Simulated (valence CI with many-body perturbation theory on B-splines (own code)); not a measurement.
## Sensitivity of CI+MBPT for Cn LXXXII

Computed by valence CI with perturbative core correlation (CI+MBPT): three valence electrons over a frozen Dirac-Fock core [Ar] 3d10, radial functions for each j: 6 s, 6 p, 5 d, 3 f, 1 g, with the one-electron correlation potential Σ1, the two-electron term Σ2, the three-electron term Σ3, Breit, model QED; selected CI, second order for the rest, scaled by the run's own slope (own B-spline code, finite nucleus).

No measured spectrum was set against this ion. As an estimate, large intervals hold to a few tenths of a per cent, small ones and those within an open d or f shell to about a per cent. The start configuration was taken from a lighter ion of the sequence.

The reference run has the lowest level (4s^2 4p1/2) J=1/2 and an ionisation energy of 7767.40 eV. Its largest variational space holds 3089 state functions.

Levels are named by their leading jj configuration (3d3/2^4 stands for four electrons in 3d with j = 3/2), which in mixed levels can hold well under half, so a name can repeat and another be missing. Letters in brackets count levels of one name in rising energy.

Changed runs:
A. highest l with Σ1, explicit Σ2 and valence Breit (higher l get mean screening factors) 3 → 0; three-electron term on → off
B. box radius (bohr) 1.3977 → 1.03
C. QED terms on → off
D. highest l in the core sums 6 → 2 (bad on purpose)

Excitation energies of the reference run in cm⁻¹, and shifts in cm⁻¹:

```
                     Level  Reference       A         B       C      D
        (4s 4p1/2^2) J=1/2    1699770  -15163      +0.8  +48655   +381
        (4s^2 4p3/2) J=3/2    7780860   -5456      +0.5    +305  -2648
(4s 4p1/2 4p3/2) J=3/2 [a]    9264230  -25371      +1.2  +48572  -6798
    (4s 4p1/2 4p3/2) J=5/2    9395600  -18558      +1.0  +48575  -3980
(4s 4p1/2 4p3/2) J=3/2 [b]    9552620  -14898      +1.1  +47282    -45
    (4s 4p1/2 4p3/2) J=1/2    9578370  -13009      +1.2  +48613  +2875
        (4s^2 4d3/2) J=3/2   10270400   +5823      +2.4  +18620  +5898
     (4p1/2^2 4p3/2) J=3/2   11246000   +4600      +1.9  +95169  +1521
(4s 4p1/2 4d3/2) J=3/2 [a]   11625600  -21768      +3.2  +66078  -4378
        (4s^2 4d5/2) J=5/2   11638400   +2689      +2.8  +14546  +2969
    (4s 4p1/2 4d3/2) J=5/2   11755500  -16438      +3.2  +65482  -2153
    (4s 4p1/2 4d3/2) J=1/2   11943700  -10609      +3.3  +65482  +5186
    Ionisation energy (eV)    7767.40   +6.86  +0.00062   +1.83  -0.81
```

Run times: 5 timed runs behind this took 19 to 37 s of wall time each (median 35 s), on one thread of Arm Neoverse N1. The hosts were shared with other jobs.
